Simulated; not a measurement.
The first iterations of a band of C4H13AlSi (19 atoms, charge 0, multiplicity 1).

Method: RKS revPBE/STO-3G.

| Item | Value |
| --- | --- |
| movable images | 7 |
| climbing image | from the first iteration |
| spring | 5.0 eV/Å² |
| optimiser | lbfgs |
| start path | through a guess of the saddle point |
| force threshold | 0.05 eV/Å |
| iteration limit | 45 |
| end points | relaxed |

First end point:

```xyz
19
Properties=species:S:1:pos:R:3
C 0.020 0.118 -2.446
C 1.124 0.156 -1.332
Al 0.559 -0.673 0.332
C 1.274 -2.416 0.766
Si -0.943 0.373 1.755
C -1.526 2.100 1.216
H 0.366 0.605 -3.383
H -0.263 -0.924 -2.707
H -0.903 0.645 -2.126
H 1.399 1.220 -1.170
H 2.033 -0.336 -1.736
H 0.890 -2.835 1.713
H 2.378 -2.389 0.851
H 1.048 -3.154 -0.028
H -0.388 0.526 3.101
H -2.151 -0.432 1.946
H -0.681 2.805 1.113
H -2.048 2.071 0.241
H -2.229 2.534 1.951
```

Last end point:

```xyz
19
Properties=species:S:1:pos:R:3
C 0.225 0.004 -2.911
C 1.281 -0.081 -1.756
Al 0.516 -0.299 0.017
C 1.012 -1.867 1.032
Si -0.939 1.293 0.867
C -1.596 0.927 2.613
H 0.709 0.150 -3.899
H -0.381 -0.923 -2.980
H -0.477 0.851 -2.760
H 1.892 0.847 -1.793
H 1.981 -0.910 -1.990
H 0.571 -1.902 2.044
H 2.110 -1.941 1.156
H 0.701 -2.795 0.514
H -2.113 1.476 0.012
H -0.318 2.617 0.928
H -2.135 -0.038 2.654
H -0.778 0.876 3.355
H -2.299 1.710 2.952
```

| iteration | highest image above the first end (eV) | largest band force component (eV/Å) |
| --- | --- | --- |
| 1 | 37.520 | 51.115 |
| 2 | 11.374 | 11.606 |
| 3 | 7.579 | 7.137 |
| 4 | 4.168 | 6.747 |
| 5 | 1.817 | 5.435 |
| 6 | 0.930 | 2.608 |
| 7 | 0.409 | 1.631 |

Q: Does the band converge within its limit, and where does its top end?

A: The run converged. It ended after 23 iterations with the highest image 0.013 eV above the first end. Beside the main top the profile has a ripple of under 15 meV (maxima at images 2, 6), which may be a very shallow well or noise. The order of the stationary point at the top wasn't checked. Limits of this set-up: minimal basis.

Run time: 9.5 min on 1 thread of Arm Neoverse V2 (shared host), peak memory 0.23 GiB.
